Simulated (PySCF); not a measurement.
Small edits and their spectra

Starting compound: `C1(=O)OCC=C1[SiH2]F`, C4H5FO2Si.

$^{1}$H NMR (500 MHz, computed): δ 7.95 (m, 1H), 5.54 (m, 2H), 5.09 (m, 2H). $^{13}$C{$^{1}$H} NMR (computed): δ 178.9 (C), 171.8 (CH), 139.2 (C), 77.5 (CH2).

Rapidly exchanging positions averaged, non-relativistic, one computed conformer, no solvent model. PBE0/pcSseg-1 with gauge-including orbitals; coordinates at the GFN2-xTB level; PySCF 2.14.

Shifts are taken against calculated references (same method and geometry level): TMS for $^{1}$H (31.72 ppm) and $^{13}$C (186.93 ppm). Splittings of carbon signals by F and P are missing where no couplings were computed. Where no couplings were computed, multiplicities follow the n + 1 count of equivalent neighbours, and m marks all less simple cases (inequivalent or close neighbours, rings, F or P nearby). Shifts are as computed. Against solution values, carbons near 30 ppm lie about +3 ppm off and those near 130 ppm about +5 ppm. Of 1211 compounds with measured shifts, 218 miss one by over three times the rms of a fit or turn the order of signals round; such compounds aren't used in these exercises.

Product 1. $^{1}$H NMR (500 MHz, computed): δ 8.11 (m, 1H), 5.51 (m, 2H), 5.28 (m, 2H). $^{13}$C{$^{1}$H} NMR (computed): δ 176.0 (C), 169.2 (CH), 162.1 (C).

Product 2. $^{1}$H NMR (500 MHz, computed): δ 5.50 (m, 2H), 4.71 (s, 2H), 4.20 (s, 3H). $^{13}$C{$^{1}$H} NMR (computed): δ 194.4 (C), 179.9 (C), 96.4 (C), 73.9 (CH2), 63.5 (CH3).

Product 3. $^{1}$H NMR (500 MHz, computed): δ 7.39 (m, 1H), 5.66 (m, 2H), 5.03 (m, 2H). $^{13}$C{$^{1}$H} NMR (computed): δ 174.3 (C), 150.7 (CH), 142.2 (C), 84.3 (CH2), 73.9 (CH2).

Product 4. $^{1}$H NMR (500 MHz, computed): δ 7.14 (t, 1H), 5.23 (m, 2H), 4.96 (m, 2H), 2.11 (m, 2H). $^{13}$C{$^{1}$H} NMR (computed): δ 178.2 (C), 150.3 (CH), 138.3 (C), 73.4 (CH2), 19.7 (CH2).

Question: Each product comes from one edit: H on C replaced by OCH3 (`COC1=C([SiH2]F)C(=O)OC1`); Si replaced by C (`O=C1OCC=C1CF`); CH2 inserted into a C-Si bond (`O=C1OCC=C1C[SiH2]F`); C replaced by Si (`O=C1O[SiH2]C=C1[SiH2]F`). Which is which?

Answer: 
- Product 1: C replaced by Si, O=C1O[SiH2]C=C1[SiH2]F. δC 162.1: α carbon of a C=C–C=O unit; as expected for a trigonal carbon in a double bond. δH 8.11: hydrogen on a β carbon of a C=C–C=O unit.
- Product 2: H on C replaced by OCH3, COC1=C([SiH2]F)C(=O)OC1. δC 73.9: allylic sp3 CH2 bonded to O; the inductive effect lowers its shielding. δC 63.5: methyl carbon bonded to O; the inductive effect lowers its shielding.
- Product 3: Si replaced by C, O=C1OCC=C1CF. δC 84.3: allylic sp3 CH2 bonded to F; pulled downfield by the heteroatom. δC 73.9: allylic sp3 CH2 bonded to O; deshielded by the electronegative neighbour.
- Product 4: CH2 inserted into a C-Si bond, O=C1OCC=C1C[SiH2]F. δC 138.3: α carbon of a C=C–C=O unit; as expected for a trigonal carbon in a double bond. δC 73.4: allylic sp3 CH2 bonded to O; the inductive effect lowers its shielding.

Time and hardware: 5 timed runs behind this (PBE0/pcSseg-1 NMR shielding; inputs of 13 to 17 atoms) took 18 to 94 s of wall time each (median 29 s), on one thread of various Arm Neoverse and Intel Xeon processors. The hosts were shared, so the times are rough.
